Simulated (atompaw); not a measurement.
## How hard is this potassium PAW (atompaw) potential?

potassium, PAW, made with atompaw 4.2.0.5 (PBE, scalar-relativistic). Core [Ne], reference 3s2 3p6 4s1 4p0. Waves: 3s (bound): rc 1.90 bohr; 4s (bound): rc 1.90 bohr; 3p (bound): rc 1.60 bohr; 4p (bound, empty): rc 2.15 bohr; 3d channel at 0.05 Ry: rc 2.30 bohr; 3d channel at 1.55 Ry: rc 2.30 bohr. Local part: vpsmatchnc scheme with l = 3 at 0 Ry, radius 1.75 bohr. Core correction: smooth core density matched at 2.00 bohr. Augmentation charge: sinc compensation charge, radius 2.10 bohr; PAW radius 2.30 bohr; waves and projectors: custom rrkj gramschmidtortho.

The pseudo-atom Hamiltonian at the reference potential is diagonalised in spherical Bessel functions j_l(qr) that vanish at 20 bohr, with q² up to the cutoff. All-electron valence levels (Ry): 3s -2.5977, 4s -0.1704, 3p -1.3828, 4p -0.0591.

Task: How do the lowest levels (Ry) of each channel move with the cutoff, and are there ghosts?

Result:

```
cutoff (Ry)     s #1     s #2     p #1     p #2    p #3    d #1    d #2    f #1  Σ f·Δε (mRy)
          8  -2.5730  -0.1645  -1.1806  -0.0480  0.0581  0.0154  0.0911  0.0843        1268.3
         12  -2.5951  -0.1682  -1.2879  -0.0530  0.0544  0.0133  0.0851  0.0843         576.6
         21  -2.5975  -0.1703  -1.3713  -0.0583  0.0506  0.0126  0.0832  0.0843          69.3
         30  -2.5976  -0.1704  -1.3823  -0.0588  0.0503  0.0126  0.0832  0.0843           2.7
         45  -2.5977  -0.1704  -1.3826  -0.0588  0.0503  0.0126  0.0831  0.0843           0.9
         55  -2.5977  -0.1704  -1.3827  -0.0588  0.0503  0.0126  0.0831  0.0843           0.3
        400  -2.5977  -0.1704  -1.3827  -0.0588  0.0503  0.0126  0.0831  0.0843           0.0
```

Result: no extra level below or beside the all-electron valence levels (s, p, d, f tested); 10 mRy is reached at 30 Ry and 1 mRy at 45 Ry.

The atompaw run behind this took 4.9 s of wall time on one thread (processor not recorded).
